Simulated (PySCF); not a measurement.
Electric properties by functional and basis

C3H7PSi.
Geometry (PBE0-D3(BJ)/def2-SVP, Å), atoms numbered from 1 in this order:
```xyz
12
C3H7PSi angstrom
C      2.5087    0.3924   -0.2837
C      1.1478    0.0816    0.1101
C      0.0041   -0.1797    0.4442
Si    -1.7216   -0.5512    0.9037
P     -3.2296    0.2411   -0.5902
H      2.5242    1.0247   -1.1853
H      3.0366    0.9323    0.5180
H      3.0749   -0.5257   -0.5034
H     -1.9152   -2.0289    0.9954
H     -2.0381    0.0607    2.2284
H     -2.5043   -0.2605   -1.7136
H     -2.6126    1.5284   -0.6536
```

PySCF, dipoles from the SCF density, polarisabilities from static response with core orbitals frozen. The structure is a single PBE0-D3(BJ)/def2-SVP conformer in the gas phase; no vibrational or solvent corrections.

Problem. Compare the levels for these properties.

Solution. 

| level | μ (D) | α (Å³) | anisotropy (Å³) |
| --- | --- | --- | --- |
| LDA/def2-SVPD | 2.364 | 14.85 | 8.55 |
| PBE/def2-SVPD | 2.311 | 14.59 | 8.44 |
| B3LYP/def2-SVPD | 2.243 | 14.15 | 7.75 |
| PBE0/def2-SVPD | 2.359 | 14.05 | 7.72 |
| BHandHLYP/def2-SVPD | 2.292 | 13.64 | 7.11 |
| CAM-B3LYP/def2-SVPD | 2.289 | 13.85 | 7.23 |
| wB97X-D/def2-SVPD | 2.415 | 13.88 | 7.28 |
| LC-wPBE/def2-SVPD | 2.423 | 13.49 | 6.88 |
| HF/def2-SVPD | 2.458 | 13.16 | 6.45 |
| PBE0/6-31G* | 2.694 | 11.67 | 7.54 |
| PBE0/6-31+G* | 2.569 | 12.92 | 7.82 |
| PBE0/def2-SVP | 2.538 | 12.05 | 7.15 |
| PBE0/aug-cc-pVDZ | 2.364 | 14.37 | 7.96 |
| PBE0/def2-TZVP | 2.388 | 13.50 | 7.76 |
| PBE0/def2-TZVPD | 2.378 | 14.34 | 7.92 |

The anisotropy is √(½[(α1 − α2)² + (α2 − α3)² + (α3 − α1)²]). The dipole runs from 2.24 D (B3LYP/def2-SVPD) to 2.69 D (PBE0/6-31G*). No reference polarisability is at hand; against PBE0 in the largest diffuse basis at hand (def2-TZVPD) the other PBE0 rows deviate by 6-31G* -19%, 6-31+G* -10%, def2-SVP -16%, def2-SVPD -2%, aug-cc-pVDZ 0%, def2-TZVP -6%. In one basis (def2-SVPD) the functionals order the polarisability from HF (lowest) to LDA (highest), a spread of 13%. With PBE0 the polarisability is 12.41 Å³ without diffuse functions (mean of 6-31G*, def2-SVP and def2-TZVP) and 13.92 Å³ with them (mean of 6-31+G*, def2-SVPD, aug-cc-pVDZ and def2-TZVPD).

Run times: 15 timed runs behind this (inputs of 12 atoms) took 10 s to 3 min of wall time each (median 2 min), on one thread of Arm Neoverse N1 or Arm Neoverse V1. Of these: TDDFT PBE0/6-31+G*, 10 s; TDDFT PBE0/def2-SVP, 19 s; TDDFT PBE0/def2-TZVPD, 32 s; TDDFT LC-wPBE/def2-SVPD, 2 min; TDDFT wB97X-D/def2-SVPD, 2.3 min; TDDFT PBE0/def2-SVPD, 3 min. The times give a sense of scale, and aren't a controlled comparison. The hosts were shared with other jobs, which can slow a run.
